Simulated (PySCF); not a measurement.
## `C[Se](=O)(=O)CC#N`, C3H5NO2Se

Molfile (atoms numbered from 1):
```
C3H5NO2Se
     RDKit          3D

 12 11  0  0  0  0  0  0  0  0999 V2000
    1.4491   -0.7645    0.0726 C   0  0  0  0  0  0  0  0  0  0  0  0
    0.4696    0.8833    0.3021 Se  0  0  0  0  0  6  0  0  0  0  0  0
    1.1095    2.0249   -0.5743 O   0  0  0  0  0  0  0  0  0  0  0  0
    0.3445    1.2363    1.8281 O   0  0  0  0  0  0  0  0  0  0  0  0
   -1.3352    0.5212   -0.4213 C   0  0  0  0  0  0  0  0  0  0  0  0
   -1.7038   -0.8162   -0.0930 C   0  0  0  0  0  0  0  0  0  0  0  0
   -1.9496   -1.9010    0.1707 N   0  0  0  0  0  0  0  0  0  0  0  0
    1.5282   -0.9882   -0.9864 H   0  0  0  0  0  0  0  0  0  0  0  0
    0.9393   -1.5549    0.6147 H   0  0  0  0  0  0  0  0  0  0  0  0
    2.4349   -0.5779    0.4997 H   0  0  0  0  0  0  0  0  0  0  0  0
   -1.9895    1.2543    0.0608 H   0  0  0  0  0  0  0  0  0  0  0  0
   -1.2959    0.6821   -1.4997 H   0  0  0  0  0  0  0  0  0  0  0  0
  1  2  1  0
  2  3  2  0
  2  4  2  0
  2  5  1  0
  5  6  1  0
  6  7  3  0
  1  8  1  0
  1  9  1  0
  1 10  1  0
  5 11  1  0
  5 12  1  0
M  END
```

Computed, not measured: GIAO BHandHLYP/pcSseg-1 magnetisability, rotational g tensor and spin-rotation constants, non-relativistic, gas phase in PySCF 2.14.0. Geometry: GFN2-xTB.

The calculation is non-relativistic, which matters for the atoms heavier than Zn.

Problem. What are the magnetisability and the molar susceptibility?

Solution. Isotropic -1195 × 10⁻³⁰ J/T², or -71.9 × 10⁻⁶ cm³/mol; principal values -1281, -1165, -1137 × 10⁻³⁰ J/T², anisotropy 132 × 10⁻³⁰ J/T² (root of half the summed squared differences of the principal values). The susceptibility is in cgs units.

Problem. Split it along the inertial axes a, b, c into diamagnetic and paramagnetic parts about the centre of mass, with the quadrupole moment.

Solution. 
```csv
axis,χ (10⁻⁶ cm³/mol),diamagnetic (10⁻⁶ cm³/mol),paramagnetic (10⁻⁶ cm³/mol),summed x² of all electrons (Å²),quadrupole Θ (D Å)
a,-75.0,-441.6,366.7,162.5,-19.68
b,-72.1,-880.4,808.2,59.1,+19.93
c,-68.7,-940.0,871.2,45.0,-0.26
```
Anisotropies 2χaa − χbb − χcc = -9.1 and 2χbb − χaa − χcc = -0.5 × 10⁻⁶ cm³/mol. Θ is traceless in Buckingham's convention.

Problem. And the rotational g tensor?

Solution. 
| axis | rotational constant (GHz) | g | nuclear part | electronic part |
| --- | --- | --- | --- | --- |
| a | 3.5745 | -0.0271 | 0.5886 | -0.6157 |
| b | 1.4168 | -0.0282 | 0.5098 | -0.5380 |
| c | 1.3456 | -0.0214 | 0.5293 | -0.5507 |

Asymmetric top; isotopes 12C, 1H, 14N, 16O, 80Se; no vibrational averaging.

The PySCF run behind this (12 atoms in its input) needed 45 s (wall time) on one thread of Arm Neoverse N1, with a peak memory of 0.92 GiB. The host was shared, so the time is rough.
